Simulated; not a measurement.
One reagent, a row of partners

Four-centre ligand exchange: CH₄O ([CH3][OH]) meets different compounds of Al. Each row is one chosen step, not always the lowest open to these reactants.

Gas-phase electronic energies, without zero-point energy, by CCSD(T) at an estimated basis limit (MP2 extrapolated from triple and quadruple zeta, plus CCSD(T) − MP2 in triple zeta); the program, def2-TZVPP and QZVPP, frozen cores, on PBE0-D4/def2-TZVP structures. Extrapolation: Hartree–Fock as exp(−7.88 √X), correlation as X^−2.97. All energies, in kcal/mol, count from the separated reactants, without counterpoise correction; the start and end structures are the complexes reached by relaxing down from the saddle, and deeper ones may exist. Brackets give SMILES, or, where every atom is bracketed, only which atoms are joined. Steps whose reference was doubtful or whose search ended elsewhere are left out.

| reactants | products | broken | formed | start structure | saddle | end structure | saddle by PBE0-D4/TZ |
| --- | --- | --- | --- | --- | --- | --- | --- |
| CH₄O ([CH3][OH]) + AlH₃ | CH₅AlO ([CH3][O][AlH2]) + H₂ | Al–H, H–O | Al–O, H–H | -24.38 | ? | -30.66 | -9.13 |
| AlHCl₂ ([Cl][AlH][Cl]) + CH₄O ([CH3][OH]) | CH₃AlCl₂O ([CH3][O][Al]([Cl])[Cl]) + H₂ | Al–H, H–O | Al–O, H–H | -29.82 | -6.43 | -28.86 | -8.90 |
| AlHF₂ ([F][AlH][F]) + CH₄O ([CH3][OH]) | CH₃AlF₂O ([CH3][O][Al]([F])[F]) + H₂ | Al–H, H–O | Al–O, H–H | -29.77 | -6.39 | -28.60 | -8.94 |

Q: What is the height of the saddle for CH₄O ([CH3][OH]) + AlH₃? (An estimate is asked for; the value comes from the calculation.)

A: By the calculation: -6.31 kcal/mol relative to the separated reactants, the highest of the series; above its start structure the barrier is -6.31 − (-24.38) ≈ 18.07 kcal/mol.

Q: How do the PBE0-D4 saddles lie against the coupled-cluster estimate?

A: All lower, by 2.47 to 2.83 kcal/mol.

This is the kind of ligand exchange by which a precursor binds to a hydroxyl group, or is hydrolysed, in atomic layer deposition of oxides.

T1 diagnostic: at most 0.013.

For scale, one of the runs: CCSD(T)/def2-TZVPP, 258 basis functions, launched by `dft run in.yaml --threads 8 --pin off --events-out ev --progress --plain --max-ram 19148MiB`. Hardware: 8 CPU threads of an Arm Neoverse V1, shared host. Wall time 110 s; peak host memory 5.6 GiB.
